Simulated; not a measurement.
One change: `C[SiH](Cl)CN` becomes `C[SiH](Cl)CCl`.

PBE0-D4/def2-TZVP geometries, multiplicity 1. Each molecule was computed in one conformer, which needn't be the lowest.

```csv
property,`C[SiH](Cl)CN`
HOMO–LUMO gap (PBE/def2-TZVPP) / eV,5.32
size of the dipole moment (PBE/def2-TZVPP) / D,2.23
HOMO energy (B3LYP/def2-TZVPP) / eV,-6.74
LUMO energy (PBE/def2-TZVPP) / eV,-0.16
size of the dipole moment (ωB97M-V/def2-TZVPP) / D,2.28
HOMO–LUMO gap (PBE0/def2-TZVPP) / eV,7.71
```

Q: Give the same properties after the change, and the shifts. (Best estimate.)

A: Computed: 
| property | `C[SiH](Cl)CCl` | shift |
| --- | --- | --- |
| HOMO–LUMO gap (PBE/def2-TZVPP) / eV | 5.94 | 0.62 |
| size of the dipole moment (PBE/def2-TZVPP) / D | 0.77 | -1.46 |
| HOMO energy (B3LYP/def2-TZVPP) / eV | -7.94 | -1.20 |
| LUMO energy (PBE/def2-TZVPP) / eV | -0.90 | -0.74 |
| size of the dipole moment (ωB97M-V/def2-TZVPP) / D | 0.75 | -1.53 |
| HOMO–LUMO gap (PBE0/def2-TZVPP) / eV | 8.33 | 0.62 |

With PBE0 the HOMO falls by 1.21 eV and the LUMO falls by 0.59 eV, so the gap widens by about 0.62 eV. PBE moves the HOMO by -1.36 eV and ωB97M-V by -1.03 eV. Dipoles are sizes alone; their direction can turn.

B3LYP here is the variant with VWN-RPA as its local correlation; programs differ in this.

Positive LUMOs are unbound, so they and the gaps depend on the basis.

Wall-clock times of runs on species here (11 to 13 atoms): PBE0-D4/def2-TZVPP single point (2 runs), 3.2 to 3.3 s each; wB97M-V/def2-TZVPP single point (2 runs), 12 s each; PBE0-D4/def2-TZVP relaxation (2 runs), 18 to 26 s each. They ran on 4 threads of Arm Neoverse V2. The hosts were shared with other jobs. The program was a development build.
